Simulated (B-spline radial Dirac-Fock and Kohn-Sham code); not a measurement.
# Fm⁹⁴⁺: scattering cross sections and density moments

System: fermium as Fm⁹⁴⁺, configuration [He] 2s2 2p2.

Input of the calculation (task.json; shells as n, l, electrons):

```json
{"items": [{
  "Z": 100,
  "q": 94,
  "cfg": [[1, 0, 2], [2, 0, 2], [2, 1, 2]],
  "A": 257,
  "rrms": 5.8852,
  "do": ["scatter"],
  "s": [0.0, 0.05, 0.1, 0.15, 0.2, 0.25, 0.3, 0.35, 0.4, 0.45, 0.5, 0.6, 0.7, 0.8, 0.9, 1.0, 1.1, 1.2, 1.4, 1.6, 1.8, 2.0, 2.5, 3.0, 3.5, 4.0, 5.0, 6.0],
  "pz": [0, 0.1, 0.2, 0.3, 0.4, 0.5, 0.6, 0.8, 1.0, 1.2, 1.4, 1.6, 1.8, 2.0, 2.5, 3.0, 4.0, 5.0, 7.0, 10.0, 15.0, 20.0, 30.0, 40.0, 60.0, 100.0],
  "hv_scatter": [1000, 5000, 10000, 20000, 50000, 100000, 500000, 1000000]
}]}
```

Command: `python xray_run.py task.json out`

Method: relativistic Hartree-Fock (Dirac-Fock) wave functions, averaged over the configuration. Computed with a radial finite-basis atomic code.

| Quantity | Value |
| --- | --- |
| Sum of ⟨r⟩ | 0.2109 bohr |
| Sum of ⟨r²⟩ | 0.01114 bohr² |
| Sum of ⟨1/r⟩ | 423.83 per bohr |
| Langevin diamagnetic susceptibility | -0.00883 × 10⁻⁶ cm³/mol |
| Lamb shielding (α²/3)Σ⟨1/r⟩ | 7523 ppm |

Coherent scattering is the Thomson cross section weighted by f₀², without anomalous dispersion; incoherent scattering is Klein-Nishina weighted by S. The Lamb formula is the non-relativistic shielding expression. Electron correlation is left out. A dash stands where the photon energy is too low for the impulse approximation behind that column.

```csv
hν (keV),coherent (b),incoherent (b),incoherent per electron (b)
1,23.95,–,–
5,23.90,–,–
10,23.74,–,–
20,23.12,–,–
50,19.53,–,–
100,12.55,–,–
500,1.604,1.375,0.229
1000,0.4982,1.139,0.190
```

Incoherent scattering overtakes coherent scattering between 500 and 1000 keV.
